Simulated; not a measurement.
Species: Ho+. Configuration: [Xe] 4f11 6s1 (the NIST ground configuration). All-electron calculation, scalar-relativistic Kohn-Sham, LDA (Slater exchange, Perdew-Wang correlation), spin-unpolarised, spherical densities, finite nucleus; Fermi nuclear charge, rms radius 5.2022 fm. Program: a radial shooting solver on a logarithmic mesh with Libxc functionals.

Unscreened Slater integrals over Kohn-Sham orbitals (hartree).

integral      value
F0(6s,6s)   0.24849
F0(6s,4f)   0.32323
G3(6s,4f)  0.012569
F0(6s,5p)   0.30892
G1(6s,5p)  0.024819
F0(6s,5s)   0.31416
G0(6s,5s)  0.012727
F0(4f,4f)    1.1210
F2(4f,4f)   0.51530
F4(4f,4f)   0.32014
F6(4f,4f)   0.22946
F0(4f,5p)   0.70958
F2(4f,5p)   0.24240
G2(4f,5p)   0.13385
G4(4f,5p)   0.10078
F0(4f,5s)   0.80939
G3(4f,5s)   0.15633
F0(5p,5p)   0.59385
F2(5p,5p)   0.31750
F0(5p,5s)   0.64139
G1(5p,5s)   0.42398
F0(5s,5s)   0.70536

Derived for the open shells (J is the average intra-shell exchange parameter used in DFT+U). 4f: F4/F2 = 0.621, F6/F2 = 0.445, J = (286 F2 + 195 F4 + 250 F6)/6435 = 0.04152 hartree.

Run time: the run behind this took 0.16 s on one thread (processor not recorded).
